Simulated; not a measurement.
Results of a calculation; reference values are marked as such.
Question: Species: Ac2+. Configuration: [Rn] 7s(up 0.875, down 0.125) (fractional occupations, a model configuration). Level of theory: non-relativistic Kohn-Sham, r2SCAN, spin-polarised, spherical densities, point nucleus; meta-GGA in the generalised Kohn-Sham scheme; relativity is left out, which matters for an element this heavy (a radial shooting solver on a logarithmic mesh with Libxc functionals). Some entries of the table are withheld. Estimate them.

orbital,occ.,eigenvalue (eV),<r> (bohr)
1s up,1,-93860.60,0.01700
1s down,1,-93860.59,0.01700
2s up,1,-16195.98,0.07122
2s down,1,-16195.98,0.07122
2p up,3,-15643.13,0.06010
2p down,3,-15643.12,0.06010
3s up,1,-4047.539,0.1777
3s down,1,-4047.536,0.1777
3p up,3,-3780.034,0.1688
3p down,3,-3780.030,0.1688
3d up,5,-3281.187,0.1466
3d down,5,-3281.183,0.1466
4s up,1,-1012.932,0.3815
4s down,1,-1012.923,0.3815
4p up,3,-890.3841,0.3819
4p down,3,-890.3752,0.3819
4d up,5,-663.0273,0.3804
4d down,5,-663.0178,0.3804
4f up,7,-351.0960,0.3721
4f down,7,-351.0864,0.3721
5s up,1,-228.7678,0.8030
5s down,1,-228.7477,0.8030
5p up,3,-182.7402,0.8416
5p down,3,-182.7184,0.8416
5d up,5,-103.3864,0.9512
5d down,5,-103.3523,0.9510
6s up,1,(1),1.791
6s down,1,(2),1.793
6p up,3,(3),1.998
6p down,3,(4),1.993
7s up,0.875,-13.5825,4.117
7s down,0.125,-12.2093,4.216

Answer: 
(1) 6s up eigenvalue (eV): -47.0967
(2) 6s down eigenvalue (eV): -47.0384
(3) 6p up eigenvalue (eV): -34.2395
(4) 6p down eigenvalue (eV): -34.1805

Run time: the run behind this took 0.59 s on one thread (processor not recorded).
